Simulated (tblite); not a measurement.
C₅H₁₃O₂P.
Structure used (GFN2-xTB), in Å, numbered top down from 1:
```
atom  x, y, z in Å
C1     2.658    1.202   -0.448
O2     1.583    0.614    0.239
C3     1.518   -0.784    0.088
C4     0.132   -1.189    0.542
P5    -1.033   -0.171   -0.476
C6    -2.629   -1.062   -0.282
C7    -1.323    1.417    0.389
O8    -0.623   -0.042   -1.880
H9     2.609    2.272   -0.251
H10    2.578    1.025   -1.526
H11    3.618    0.809   -0.091
H12    1.637   -1.050   -0.972
H13    2.315   -1.276    0.669
H14   -0.006   -0.988    1.602
H15   -0.050   -2.246    0.343
H16   -3.402   -0.485   -0.785
H17   -2.897   -1.205    0.760
H18   -2.543   -2.026   -0.778
H19   -1.610    1.259    1.423
H20   -0.418    2.012    0.339
H21   -2.122    1.930   -0.145
```

All values are computed: GFN2-xTB (tblite) harmonic vibrations without scaling, gas phase. Errors from tens to a few hundred cm⁻¹ against measured bands are possible. One conformer, not necessarily the lowest.

Harmonic wavenumbers (cm⁻¹): 38.6, 76.6, 96.5, 135.6, 164.6, 179.4, 187.9, 225.2, 242.5, 274.4, 305.2, 337.8, 371.4, 511.7, 651.0, 717.1, 731.7, 745.5, 819.0, 844.1, 870.7, 887.6, 957.1, 966.5, 1056.2, 1116.0, 1123.7, 1138.9, 1192.0, 1206.7, 1252.6, 1261.6, 1307.4, 1317.8, 1344.4, 1406.2, 1413.3, 1423.1, 1429.8, 1434.4, 1449.8, 1468.6, 1479.7, 1486.7, 2840.2, 2892.3, 2906.2, 2932.9, 2973.0, 3000.5, 3002.8, 3016.3, 3017.1, 3025.1, 3037.7, 3041.7, 3055.2.

A = 2914, B = 1117, C = 1045 MHz; mass 136.065 u (most abundant isotopes); point group C1, symmetry number 1.

Q: What is the zero-point energy?

A: ½Σν̃ = 38194 cm⁻¹ = 456.90 kJ/mol.

Q: Entropy at 200 K, 1 bar (ideal gas, RRHO, classical rotation)?

A: Translation 161.83, rotation 116.09, vibration 98.31: S = 376.2 J/(mol K).

Q: And Cp and H(200 K) − H(0)?

A: Cp = 135.33 J/(mol K), of which vibrations give 102.07 (their classical limit is 57 R = 473.9); H(200 K) − H(0) = 17.44 kJ/mol without the zero-point energy, 10.79 from vibrations.

Q: Blend soft modes into free rotors: weight 1/[1 + (100 cm⁻¹/ν̃)⁴] for the oscillator and the rest for a rotor with moment μB/(μ + B), μ = h/(8π²ν), B = 10⁻⁴⁴ kg m². What vibrational entropy results?

A: 92.16 J/(mol K) in place of 98.31, which changes −T·S at 200 K by +1.23 kJ/mol.

Q: How do the functions run with temperature in this model?

A: 
```json
{"T (K)": "100", "S (J/(mol K))": "298.4", "Cp (J/(mol K))": "91.8", "H − H(0) (kJ/mol)": "5.97", "G − H(0) (kJ/mol)": "-23.87", "ln q(vib)": "2.06"}
{"T (K)": "300", "S (J/(mol K))": "438.9", "Cp (J/(mol K))": "177.0", "H − H(0) (kJ/mol)": "33.03", "G − H(0) (kJ/mol)": "-98.63", "ln q(vib)": "8.49"}
{"T (K)": "500", "S (J/(mol K))": "548.7", "Cp (J/(mol K))": "256.9", "H − H(0) (kJ/mol)": "76.73", "G − H(0) (kJ/mol)": "-197.64", "ln q(vib)": "14.45"}
{"T (K)": "800", "S (J/(mol K))": "688.7", "Cp (J/(mol K))": "338.3", "H − H(0) (kJ/mol)": "167.02", "G − H(0) (kJ/mol)": "-383.93", "ln q(vib)": "22.75"}
{"T (K)": "1000", "S (J/(mol K))": "768.3", "Cp (J/(mol K))": "374.8", "H − H(0) (kJ/mol)": "238.51", "G − H(0) (kJ/mol)": "-529.79", "ln q(vib)": "27.86"}
```

q(vib) and H(0) count from the zero-point level.

Hindered rotation and anharmonicity are outside this model. Other conformers, if any are populated, would add a mixing term that is left out. The structure is chiral; the term R ln 2 for an equal mix with its mirror image is left out.

The GFN2-xTB harmonic vibrations run behind this (21 atoms in its input) took 0.48 s (wall time) on one thread of AMD EPYC 9R45, with a peak memory of 0.18 GiB. The host was shared with other jobs, which can slow a run.
